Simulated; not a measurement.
`B[SiH](F)S` + `[SiH3][GaH][SH]` → `F[SiH](S)S` + `[BH2][GaH][SiH3]`  (redistribution)

Isolated molecules relaxed with PBE0-D4/def2-TZVP; ΔE leaves out vibrations. CCSD(T)/CBS adds triple-zeta CCSD(T) − MP2 to the extrapolated MP2 energy (def2 sets, frozen cores). DFT in def2-TZVPP. B3LYP here is the variant with VWN-RPA as its local correlation; programs differ in this. For Ga outer-core shells are correlated without core-valence functions, which leaves a few kJ/mol of doubt a bond. Scalar relativity is left out up to krypton. One conformer a species, not always the lowest. Close contacts that the SMILES don't draw, and that count in the energies: S···B 2.08 Å in `B[SiH](F)S`.

```csv
level,ΔE (kJ/mol),difference from CCSD(T)/CBS
PBE-D4,66.0,27.8
BLYP-D4,47.8,9.6
PBE0-D4,56.1,17.9
B3LYP-D4,41.7,3.5
ωB97X-V,39.2,1.0
ωB97M-V,43.5,5.3
revPBE,58.0,19.8
r2SCAN,54.5,16.3
r2SCANh,52.6,14.4
r2SCAN0,49.7,11.5
LC-ωPBE,44.1,5.9
HF/def2-SVP,7.6,-30.6
MP2/def2-QZVPP,44.8,6.6
SCS-MP2/def2-QZVPP,35.1,-3.1
MP2/CBS(def2),43.8,5.6
CCSD/CBS(def2),29.2,-9.0
CCSD(T)/CBS,38.2,0
```

Largest T1 diagnostic among the species: 0.014.

At CCSD(T), def2-SVP lies +21.5 kJ/mol from the extrapolated value and def2-TZVPP +3.5 kJ/mol. In def2-TZVPP, CCSD(T) changes the Hartree–Fock value by +46.0 kJ/mol (the triples alone add +9.1 kJ/mol) and MP2 changes it by +51.6 kJ/mol. From r2SCAN to r2SCAN0 (25 % exact exchange), in def2-TZVPP and without D4, ΔE moves by −4.9 kJ/mol.

CCSD(T)/CBS has its own doubt, a few kJ/mol and more with outer-core shells, so smaller differences from it don't rank the levels.

Wall-clock times of runs on species here (7 to 9 atoms): BLYP-D4/def2-TZVPP single point (4 runs), 1.9 to 2.9 s each; PBE0-D4/def2-TZVPP single point (4 runs), 2.7 to 4 s each; wB97M-V/def2-TZVPP single point (4 runs), 9.5 to 16 s each; PBE0-D4/def2-TZVP vibrational analysis (4 runs), 91 s to 2.4 min each. They ran on 2 threads of various AMD EPYC, Arm Neoverse and Intel Xeon processors. The hosts were shared with other jobs. The program was a development build.
